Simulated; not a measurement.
Values are calculated unless marked as measured or tabulated.
All-electron atom: Mn I in [Ar] 3d5 4s2. Code: a radial shooting solver on a logarithmic mesh with Libxc functionals. Model: scalar-relativistic Kohn-Sham, Wu-Cohen GGA, spin-unpolarised, spherical densities, finite nucleus; Fermi nuclear charge, rms radius 3.7057 fm.

Normalised radial functions P(r) = r R(r), r in bohr:

r	2s	3s
0.002636	0.1924	0.0729
0.003459	0.2461	0.0932
0.004541	0.3127	0.1185
0.00596	0.3938	0.1491
0.007823	0.4899	0.1855
0.01019	0.5964	0.2257
0.01337	0.7147	0.2703
0.01755	0.8312	0.3138
0.02304	0.9264	0.3489
0.03024	0.9701	0.3634
0.03969	0.9205	0.3411
0.0521	0.7296	0.2630
0.06838	0.3580	0.1141
0.08975	-0.1990	-0.1049
0.1178	-0.8773	-0.3611
0.1534	-1.5087	-0.5718
0.2014	-1.9266	-0.6375
0.2643	-1.9398	-0.4446
0.3469	-1.5439	0.0226
0.4554	-0.9436	0.6222
0.5977	-0.4217	1.0896
0.7845	-0.1282	1.1992
1.03	-0.0240	0.9490
1.352	-0.0025	0.5515
1.774	-0.0001	0.2302
2.329	0.0000	0.0656
3.032	0.0000	0.0125
3.98	0.0000	0.0013
5.224	0.0000	0.0001
6.857	0.0000	0.0000
9.001	0.0000	0.0000

2s: eigenvalue -743.53 eV, 1 radial node at r = 0.0822 bohr, <r> = 0.280 bohr, 90 % of the charge inside 0.434 bohr. 3s: eigenvalue -85.677 eV, 2 radial nodes at r = 0.0795, 0.343 bohr, <r> = 0.852 bohr, 90 % of the charge inside 1.28 bohr.

Time and hardware: the run behind this took 0.12 s on one thread (processor not recorded).
